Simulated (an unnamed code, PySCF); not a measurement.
CH4ClFOSi2, SMILES O=C([SiH3])[Si@@H](F)Cl. Atoms are numbered in the order given.

```xyz
10

O      2.3307     0.3602     0.2459
C      1.2346    -0.1280     0.0112
Si     1.0177    -2.0718     0.0367
Si    -0.2607     1.0619    -0.2706
F     -0.7852     0.9134    -1.8006
Cl    -1.7498     0.3752     0.9841
H      2.2063    -2.6715    -0.6192
H      0.9524    -2.4852     1.4631
H     -0.2328    -2.4645    -0.6644
H      0.0438     2.4804    -0.0029
```
Charge 0, spin multiplicity 1.

Geometry optimised at TPSSh-D3(BJ)/def2-SVP. The structure was generated by enumeration; whether it is a known compound was not checked. The values are those of a single conformer.

Two levels are set side by side: PBE-D3(BJ)/def2-SVP (unnamed code) and TPSSh-D3(BJ)/def2-SVP (PySCF). Each level has its own optimised geometry; the coordinates shown are those of the second. Frequencies come from the Hessian of PySCF at each geometry. Differences are taken from unrounded values.

```json
[
 {"quantity": "mean bond length (Å)", "TPSSh-D3(BJ)": "1.637", "PBE-D3(BJ)": "1.650", "PBE-D3(BJ) minus TPSSh-D3(BJ)": "0.013"},
 {"quantity": "bond O1–C2 (Å)", "TPSSh-D3(BJ)": "1.223", "PBE-D3(BJ)": "1.225", "PBE-D3(BJ) minus TPSSh-D3(BJ)": "0.002"},
 {"quantity": "bond C2–Si3 (Å)", "TPSSh-D3(BJ)": "1.956", "PBE-D3(BJ)": "1.966", "PBE-D3(BJ) minus TPSSh-D3(BJ)": "0.010"},
 {"quantity": "bond C2–Si4 (Å)", "TPSSh-D3(BJ)": "1.932", "PBE-D3(BJ)": "1.945", "PBE-D3(BJ) minus TPSSh-D3(BJ)": "0.013"},
 {"quantity": "bond Si4–F5 (Å)", "TPSSh-D3(BJ)": "1.624", "PBE-D3(BJ)": "1.636", "PBE-D3(BJ) minus TPSSh-D3(BJ)": "0.011"},
 {"quantity": "bond Si4–Cl6 (Å)", "TPSSh-D3(BJ)": "2.065", "PBE-D3(BJ)": "2.074", "PBE-D3(BJ) minus TPSSh-D3(BJ)": "0.009"},
 {"quantity": "bond Si3–H7 (Å)", "TPSSh-D3(BJ)": "1.484", "PBE-D3(BJ)": "1.501", "PBE-D3(BJ) minus TPSSh-D3(BJ)": "0.016"},
 {"quantity": "bond Si3–H8 (Å)", "TPSSh-D3(BJ)": "1.486", "PBE-D3(BJ)": "1.503", "PBE-D3(BJ) minus TPSSh-D3(BJ)": "0.016"},
 {"quantity": "bond Si3–H9 (Å)", "TPSSh-D3(BJ)": "1.486", "PBE-D3(BJ)": "1.502", "PBE-D3(BJ) minus TPSSh-D3(BJ)": "0.016"},
 {"quantity": "bond Si4–H10 (Å)", "TPSSh-D3(BJ)": "1.475", "PBE-D3(BJ)": "1.495", "PBE-D3(BJ) minus TPSSh-D3(BJ)": "0.019"},
 {"quantity": "highest harmonic wavenumber (cm⁻¹)", "TPSSh-D3(BJ)": "2325", "PBE-D3(BJ)": "2210", "PBE-D3(BJ) minus TPSSh-D3(BJ)": "-115"},
 {"quantity": "mean harmonic wavenumber (cm⁻¹)", "TPSSh-D3(BJ)": "863", "PBE-D3(BJ)": "827", "PBE-D3(BJ) minus TPSSh-D3(BJ)": "-36"},
 {"quantity": "zero-point energy (kcal/mol)", "TPSSh-D3(BJ)": "29.61", "PBE-D3(BJ)": "28.37", "PBE-D3(BJ) minus TPSSh-D3(BJ)": "-1.24"}
]
```

Exact exchange shortens and stiffens bonds; PBE has none. Differences between two approximate levels are no errors against the true value.
